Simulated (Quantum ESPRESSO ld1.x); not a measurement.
Task: U+, 91 electrons, occupied as [Rn] 5f3 7s2. All-electron calculation, Dirac Kohn-Sham, BLYP, spin-unpolarised, spherical densities, point nucleus; open shells are shared between the two j in proportion to 2j + 1; speed of light set to 171.295 atomic units (1.25 times the physical value, a model run). Program: ld1.x of Quantum ESPRESSO 7.5. Some entries of the table are withheld. Estimate them.

orbital,occ.,eigenvalue (hartree),r(max) (bohr)
1s1/2,2,(1),0.009218
2s1/2,2,-727.880,0.05261
2p1/2,2,-702.860,0.03897
2p3/2,4,-624.089,0.04433
3s1/2,2,-183.854,0.1458
3p1/2,2,(2),0.1357
3p3/2,4,(3),0.1463
3d3/2,4,-134.197,0.1131
3d5/2,6,-130.031,0.1161
4s1/2,2,-46.7942,0.3218
4p1/2,2,-41.4601,0.3181
4p3/2,4,-36.7864,0.3387
4d3/2,4,-27.7139,0.3264
4d5/2,6,-26.7326,0.3326
4f5/2,6,-14.5757,(4)
4f7/2,8,-14.3100,(5)
5s1/2,2,-10.5144,0.6667
5p1/2,2,-8.45032,0.6868
5p3/2,4,-7.34392,0.7297
5d3/2,4,-4.09701,0.7880
5d5/2,6,-3.90818,0.8029
6s1/2,2,-1.82382,1.424
6p1/2,2,-1.23523,1.557
6p3/2,4,-1.05401,1.672
5f5/2,1.28571,-0.48393,1.029
5f7/2,1.71429,-0.46178,1.042
7s1/2,2,-0.34132,3.468

Result: 
(1) 1s1/2 eigenvalue (hartree): -4015.08
(2) 3p1/2 eigenvalue (hartree): -172.130
(3) 3p3/2 eigenvalue (hartree): -154.109
(4) 4f5/2 r(max) (bohr): 0.2828
(5) 4f7/2 r(max) (bohr): 0.2856

Run time: the calculation behind this took 1.8 s of wall time on one thread (processor not recorded).
